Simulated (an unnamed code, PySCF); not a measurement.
Reaction R1 → P1 + P2, each structure at its B3LYP-D3(BJ)/def2-TZVP stationary point, reached from a drawn start (curvature not checked).
R1: F4MoO (SMILES [O]=[Mo]([F])([F])([F])[F]), charge 0, multiplicity 1.
P1, F3MoO (SMILES [O]=[Mo]([F])([F])[F]) (charge 0, multiplicity 2):
```xyz
5

Mo     0.018     0.164     0.017
O      1.061     0.935     1.056
F      0.987    -1.107    -0.944
F     -1.113     1.099    -1.123
F     -0.954    -1.092     0.994
```
P2: F atom, charge 0, multiplicity 2.

P less R. No zero-point or thermal terms; singlets are restricted closed shells; open shells are unrestricted; no spin–orbit coupling. The spin states of the d-block species are the ones drawn and need not be the lowest.

Cores are frozen in the correlated methods.

Programs: the unnamed code with Gaussian orbitals; PySCF for M06-2X. All values are computed, each at the level named. Elements past Kr take the def2 small-core potentials, without spin–orbit coupling.

```csv
level,reaction energy (kJ/mol)
r2SCAN/def2-TZVPP,482.7
B97M-V/def2-TZVPP,469.2
M06-2X/def2-TZVPP,413.6
CAM-B3LYP/def2-TZVPP,432.0
wB97M-V/def2-TZVPP,429.3
MP2/def2-QZVPP,499.3
SCS-MP2/def2-SVP,…
CCSD/def2-TZVPP,…
CCSD(T)/def2-TZVPP,…
```

Question: What belongs in the gaps?

Answer: 
- SCS-MP2/def2-SVP, reaction energy (kJ/mol): 458.0
- CCSD/def2-TZVPP, reaction energy (kJ/mol): 374.6
- CCSD(T)/def2-TZVPP, reaction energy (kJ/mol): 413.0
